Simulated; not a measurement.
The numbers below are computed, except where a source is named.
All-electron atom: Ra I in [Rn] 7s2. Code: a radial shooting solver on a logarithmic mesh with Libxc functionals. Model: non-relativistic Kohn-Sham, LDA (Slater exchange, Perdew-Wang correlation), spin-polarised, spherical densities, point nucleus; relativity is left out, which matters for an element this heavy.

Unscreened Slater integrals over Kohn-Sham orbitals (cm^-1). They are taken over the spin-up orbitals.

\begin{tabular}{lr}
integral & value \\ \hline
F0(7s,7s) & 38442 \\
F0(7s,6p) & 47760 \\
G1(7s,6p) & 3294.4 \\
F0(7s,6s) & 48370 \\
G0(7s,6s) & 1839.3 \\
F0(7s,5d) & 50345 \\
G2(7s,5d) & 1254.9 \\
F0(6p,6p) & 92195 \\
F2(6p,6p) & 50296 \\
F0(6p,6s) & 97931 \\
G1(6p,6s) & 66551 \\
F0(6p,5d) & 113600 \\
F2(6p,5d) & 35544 \\
G1(6p,5d) & 9866.2 \\
G3(6p,5d) & 9591.5 \\
F0(6s,6s) & 105220 \\
F0(6s,5d) & 126840 \\
G2(6s,5d) & 15159 \\
F0(5d,5d) & 200330 \\
F2(5d,5d) & 106290 \\
F4(5d,5d) & 72170 \\
\end{tabular}

The run behind this took 0.37 s of wall time on one thread (processor not recorded).
